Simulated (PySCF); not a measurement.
Two species compared at the same levels of theory.

First species: C₄H₃ClO.
InChI=1S/C4H3ClO/c5-3-1-4(6)2-3/h1H,2H2

Second species: C4H3FN2O3.
Z-matrix (Å and degrees, GFN2-xTB geometry), rows numbered from 1:
```
C 
O   1  1.4258
C   2  1.3205  1  115.90
O   3  1.1996  2  126.13  1     0.03
C   3  1.4935  2  110.64  1  -179.97
N   5  1.3030  3  127.85  2    -0.19
C   6  1.3506  5  102.01  3   179.93
F   7  1.3001  6  122.57  5  -179.98
N   7  1.3067  6  114.16  5     0.01
O   5  1.3350  3  119.95  2   179.76
H   1  1.0916  2  110.26  3    59.98
H   1  1.0916  2  110.28  3   -60.12
H   1  1.0863  2  106.03  3   179.96
```

Levels: CAM-B3LYP/def2-SVPD for dipole moment, HOMO energy, LUMO energy, HOMO–LUMO gap, static isotropic polarisability and electronic spatial extent ⟨r²⟩ about the centre of nuclear charge; TDDFT CAM-B3LYP/def2-SVPD for lowest singlet excitation; TDA CAM-B3LYP/def2-SVPD for lowest triplet excitation (Tamm–Dancoff); GFN2-xTB for rotational constant A and rotational constant C. Geometries: GFN2-xTB. Each species is one conformer at its optimised geometry, gas phase, non-relativistic unless stated. Electronic properties by PySCF.

Dipoles, sizes and rotational constants follow the conformer. The torsions of the flexible species, by atom-mapped SMILES:
- `[CH3:1][O:2][C:3](=[O:4])[c:5]1[n:6][c:7]([F:8])[n:9][o:10]1`: C1–O2–C3–O4 0°, O2–C3–C5–N6 0°

```
                                                         property    column X    column Y
                                                    dipole moment      3.36 D      2.74 D
                                                      HOMO energy   -10.47 eV    -9.04 eV
                                                      LUMO energy    -1.53 eV    -0.65 eV
                                                    HOMO–LUMO gap     8.94 eV     8.39 eV
                                        lowest singlet excitation     4.98 eV     4.08 eV
                         lowest triplet excitation (Tamm–Dancoff)     4.10 eV     3.65 eV
                                  static isotropic polarisability     69.8 au     62.5 au
electronic spatial extent ⟨r²⟩ about the centre of nuclear charge  1587 bohr²   755 bohr²
                                            rotational constant A   3.721 GHz  12.777 GHz
                                            rotational constant C   0.647 GHz   1.413 GHz
```

(1) Which column belongs to which species?

(2) How does each property change from the first species to the second?

Answers

(1) Column X is the second species and column Y the first. The first has 9 atoms and 52 electrons, the second 13 and 74.

(2) dipole moment +0.62 D; HOMO energy -1.43 eV; LUMO energy -0.88 eV; HOMO–LUMO gap +0.55 eV; lowest singlet excitation +0.90 eV; lowest triplet excitation (Tamm–Dancoff) +0.45 eV; static isotropic polarisability +7.3 au; electronic spatial extent ⟨r²⟩ about the centre of nuclear charge +832 bohr²; rotational constant A -9.056 GHz; rotational constant C -0.766 GHz.

On the first: S1 lies 4.31 eV below the HOMO–LUMO gap; its leading configuration is HOMO→LUMO, weight 0.92. In atomic units the dipole is 1.08 e·bohr (1 au = 2.5417 D).

On the second: The polarisability is 10.35 Å³ as a volume (1 au = 0.148185 Å³), or 0.94 au for each of the 74 electrons. The principal polarisabilities are 45.0, 69.8 and 94.7 au; their mean is the isotropic value.

Of two timed runs behind this (TDDFT CAM-B3LYP/def2-SVPD; inputs of 9 to 13 atoms), the shorter took 20 s of wall time and the longer 59 s, on one thread of Arm Neoverse V2 (where recorded). Some hosts were shared with other jobs, which can slow a run.
